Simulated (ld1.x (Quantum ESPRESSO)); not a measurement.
## S ultrasoft: all-electron and pseudo phase curves

* Element: S (Z = 16)
* Generator: ld1.x (Quantum ESPRESSO) 7.5
* Type: ultrasoft
* Functional: LDA (PZ)
* Relativity: scalar-relativistic
* Frozen core: [Ne]
* Valence charge: 6
* Reference configuration: 3s2 3p3.75 (charge +0.25)
* Partial waves: 3s (bound): rcut 1.45, rcutus 1.60 bohr; 3s channel at 0.1 Ry: rcut 1.45, rcutus 1.60 bohr; 3p (bound): rcut 1.55, rcutus 1.85 bohr; 3p channel at 0.8 Ry: rcut 1.55, rcutus 1.85 bohr
* Local potential: all-electron potential smoothed inside 1.40 bohr (lloc = -1)
* Core correction: a·sin(br)/r model core inside 1.00 bohr
* Augmentation charge: built from norm-conserving waves at rcut, not smoothed further

The phase is arctan(r·u′/u) with u = r·R(r), unwrapped; energies in Ry, scanned from -3 to 5 Ry. A pole is an energy at which the radial function vanishes at the test radius. The pseudo phase is shifted by a multiple of π to meet the all-electron one at the reference energy, and phase errors are pseudo minus all-electron; the curves can meet again beyond the range given. Levels narrower than the energy grid can be missing from the lists of poles.

```
channel  radius (bohr)  reference energy (Ry)  poles, all-electron  poles, pseudo  unbroken range about the reference energy with phases within 0.05 rad  phase error 1 Ry above the reference energy (rad)
      s           2.01                  -1.45                 0.23           0.23                                                        the whole range                                             -0.000
      p           2.01                  -0.69                 1.38           1.38                                                        the whole range                                             -0.000
```

Phases in the s channel:

```tsv
E (Ry)	all-electron	pseudo
-3.00	1.016	1.015
-2.76	0.922	0.922
-2.52	0.780	0.780
-2.28	0.552	0.551
-2.04	0.180	0.180
-1.80	-0.319	-0.319
-1.56	-0.761	-0.761
-1.32	-1.048	-1.048
-1.08	-1.224	-1.224
-0.84	-1.338	-1.338
-0.60	-1.416	-1.416
-0.36	-1.474	-1.474
-0.12	-1.519	-1.519
0.12	-1.556	-1.556
0.36	-1.586	-1.586
0.60	-1.613	-1.613
0.84	-1.637	-1.637
1.08	-1.659	-1.659
1.32	-1.680	-1.680
1.56	-1.700	-1.700
1.80	-1.720	-1.720
2.04	-1.741	-1.741
2.28	-1.762	-1.762
2.52	-1.785	-1.785
2.76	-1.810	-1.809
3.00	-1.838	-1.837
3.24	-1.869	-1.868
3.48	-1.905	-1.904
3.72	-1.949	-1.946
3.96	-2.001	-1.999
4.20	-2.068	-2.064
4.44	-2.154	-2.150
4.68	-2.268	-2.264
4.92	-2.425	-2.421
```

Timing: the run behind this needed 1.7 s of wall time on one thread (processor not recorded).
